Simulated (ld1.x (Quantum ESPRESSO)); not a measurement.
einsteinium (Es): PAW pseudisation with Wu–Cohen, scalar-relativistic reference atom.

```json
{"Element": "Es (Z = 99)", "Generator": "ld1.x (Quantum ESPRESSO) 7.5", "Type": "PAW", "Functional": "Wu–Cohen", "Relativity": "scalar-relativistic", "Frozen core": "[Xe] 4f14 5d10 5f10", "Valence charge": "11", "Reference configuration": "6s2 6p6 6d1 7s2 7p0", "Partial waves": "6s (bound): rcut 1.68, rcutus 1.78 bohr; 7s (bound): rcut 1.68, rcutus 1.78 bohr; 6p (bound): rcut 2.10, rcutus 2.45 bohr; 7p (bound, empty): rcut 2.10, rcutus 2.45 bohr; 6d (bound): rcut 2.90, rcutus 4.00 bohr; 6d channel at 0.45 Ry: rcut 2.90, rcutus 4.00 bohr", "Local potential": "all-electron potential smoothed inside 2.65 bohr (lloc = -1)", "Core correction": "Bessel-smoothed model core, default radius (core density twice the valence density)", "Augmentation charge": "PSQ, inside the norm-conserving radii"}
```

What the tests gave:

| Quantity | Value |
| --- | --- |
| Largest excitation error | -466 meV (all-electron minus pseudo) for 6s2 6p6 6d1 7s0 7p0, out of 7 test configurations |
| Lowest eigenvalue of the overlap operator | -23.88 (d channel); it is negative, so in a basis up to 400 Ry S is not positive definite and the file is unfit for use |
| Density cutoff estimated by the generator | 125 Ry |

The ghost test of this file was not conclusive. Its overlap operator is not positive definite in a basis up to 400 Ry (lowest eigenvalue s -1.03, d -23.88), so the file is unfit for use: the generalised eigenproblem breaks down once the basis is large enough, and its test numbers describe a broken file.

Generation and tests took about 3.3 s on one core of a shared server CPU.
